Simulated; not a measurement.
He+, configuration 1s1.

Calculated with a radial shooting solver on a logarithmic mesh with Libxc functionals: scalar-relativistic Kohn-Sham, MS2 meta-GGA, spin-unpolarised, spherical densities, finite nucleus; meta-GGA in the generalised Kohn-Sham scheme; Gaussian nuclear charge, rms radius 1.6755 fm; without spin polarisation the odd electron is poorly described.

Energy parts (eV):
total: -51.689
kinetic: 51.256
electron-nucleus: -105.616
Hartree: 16.389
exchange-correlation: -13.719

Orbitals (lengths in bohr, moments of r in powers of bohr):
orbital,occ.,eigenvalue (eV),<1/r>,<r>
1s,1,-39.5697,1.941,0.7814

The highest occupied level is 1s at -39.570 eV. For comparison, the ionisation energy in NIST's Atomic Spectra Database is 54.418 eV (theoretical). In exact Kohn-Sham theory the highest level is minus the ionisation energy, but local and semilocal functionals leave it too shallow, through self-interaction and a potential that decays too fast; potentials with the right tail come closer. The density falls to 0.001 e/bohr^3 at r = 2.02 bohr.

Run time: the run behind this took 0.04 s (wall time) on one thread (processor not recorded).
